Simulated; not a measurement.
Species: Po52+. Configuration: [Ar] 3d10 4s2 4p2. All-electron calculation, Dirac Kohn-Sham, BLYP, spin-unpolarised, spherical densities, finite nucleus; open shells fill j = l - 1/2 first; Fermi nuclear charge, rms radius 5.5628 fm. Program: a radial shooting solver on a logarithmic mesh with Libxc functionals.

Normalised radial functions P(r) = r R(r) (large component), r in bohr:

```
   r/bohr * 3s1/2, o 3p1/2, + 3d5/2 (the largest magnitude, 2.76, reaches the edge; | marks zero, & curves that meet)
0.0006734                             &  *
0.0009653                             +o  *
 0.001373                             +o   *
 0.001967                             +o     *
  0.00282                             + o     *
 0.004009                             +  o     *
 0.005747                             +   o     *
 0.008237                             +     o   *
  0.01171                             +      * o
  0.01679                             |+*         o
  0.02406                       *     | +            o
  0.03421               *             |    +          o
  0.04904              *              |         &
  0.07029                        * o  |                +
  0.09995          o                  |             *         +
   0.1433  o                          |                        + *
   0.2053         o                   |                 +   *
    0.292                     o       |       +*
   0.4185                            o|*+
   0.5998                             &
   0.8529                             &
```

3s1/2: eigenvalue -6773.7 eV, 2 radial nodes at r = 0.0183, 0.0779 bohr, <r> = 0.165 bohr, 90 % of the charge inside 0.243 bohr. 3p1/2: eigenvalue -6494.9 eV, 1 radial node at r = 0.0655 bohr, <r> = 0.156 bohr, 90 % of the charge inside 0.234 bohr. 3d5/2: eigenvalue -5349.9 eV, 0 radial nodes, <r> = 0.153 bohr, 90 % of the charge inside 0.235 bohr.

The run behind this took 0.08 s (wall time) on one thread (processor not recorded).
